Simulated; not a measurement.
PBE against PBE0 for PdN. Each level is taken at its own relaxed geometries (where no basis is named, def2-TZVP with def2 ECPs; DFT functionals carry a dispersion term only where D3 is named).

The structure compared is the lowest at PBE0 among those that both levels reach and that pass the checks made (modes over 15 cm⁻¹, clear bonding, no singlet with degenerate open orbitals and, where defined, T1 under 0.022 for singlets or 0.03 for open shells and <S²> within 0.1 of the pure value). Its geometry at PBE:

```xyz
2

Pd     0.0190    -0.0196    -0.8878
N     -0.0190     0.0196     0.8878
```
Charge 0, spin multiplicity 4.

```csv
quantity,PBE,r2SCAN,B3LYP (VWN5),PBE0
mean N–Pd bond of the quartet (Å),1.777,1.774,1.809,(withheld)
highest mode of the quartet (cm⁻¹),704,690,634,(withheld)
```

**Question.** Estimate the withheld PBE0 values from the levels shown.

**Answer.** 
- mean N–Pd bond of the quartet (Å), PBE0: 1.797
- highest mode of the quartet (cm⁻¹), PBE0: 641

PBE − PBE0: mean N–Pd bond of the quartet (Å) -0.020; highest mode of the quartet (cm⁻¹) +63.

Open shells are unrestricted. Multiplicity 2 is left out (<S²> = 1.764 at PBE0). Multiplicity 6 is left out (unconverged or unlike at the two levels, or too high above the lowest end found). The multiplicity alone is fixed; the levels may sit in different spatial states. CCSD(T) was run as well and its T1 diagnostic is 0.039 or more at all its ends: a warning sign that the checks above can't see in DFT.

PBE0 is itself an approximate functional, so these are differences between two approximations. Differences are taken before rounding.
Like structures have the same bonds, angles within 12° and torsions within 30°; open shells and d-metal species must also agree within 0.045 Å and 12 % in the top mode, and such a diatomic may not be both longer by over 0.015 Å and stiffer by over 3 % at one level, to screen out the grossest mismatches of electronic state.
Spin–orbit coupling is left out, which matters for heavy atoms.
Bonds are judged by distance (1.2 times the sum of covalent radii, 1.32 for bridging hydrogen, 1.5 where pieces are held stiffly; atoms across a flat four-ring of two O, N, S or halogen bridges, and doubly bridged s-block atoms, are not joined).
